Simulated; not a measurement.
Isomers of C₂H₇BSi, relaxed with PBE0-D4/def2-TZVP; electronic energies, one conformer each and not always the lowest. Functionals use def2-TZVPP; CBS adds triple-zeta CCSD(T) − MP2 to the MP2 limit of def2-TZVPP and def2-QZVPP.

Order them by energy at frozen-core CCSD(T)/CBS, lowest first. (Best estimate.)
A. `CB1C[SiH2]1`
B. `BC1C[SiH2]1`
C. `B/C=C/[SiH3]`
D. `B1C[SiH2]C1`
E. `CC1B[SiH2]1`

D (0.0 kcal/mol), B (20.0 kcal/mol), C (22.5 kcal/mol), A (26.5 kcal/mol), E (37.4 kcal/mol).

How do MP2/CBS(def2), B2PLYP, HF/CBS(def2), PBE-D4 place them (kcal/mol, against `B1C[SiH2]C1`)? (Estimate.)

The program gave:
```tsv
isomer	MP2/CBS(def2)	B2PLYP	HF/CBS(def2)	PBE-D4
`BC1C[SiH2]1`	19.8	19.4	21.8	18.8
`CB1C[SiH2]1`	28.2	25.2	28.3	22.9
`CC1B[SiH2]1`	39.0	36.4	40.8	34.3
`B/C=C/[SiH3]`	25.9	19.9	10.5	26.7
```

Wall times of runs on species here: CCSD(T)/def2-TZVPP single point (5 runs), 7.1 to 9.8 min each. They ran on 2 threads of Arm Neoverse V1 or Arm Neoverse V2. Shared hosts; development build.
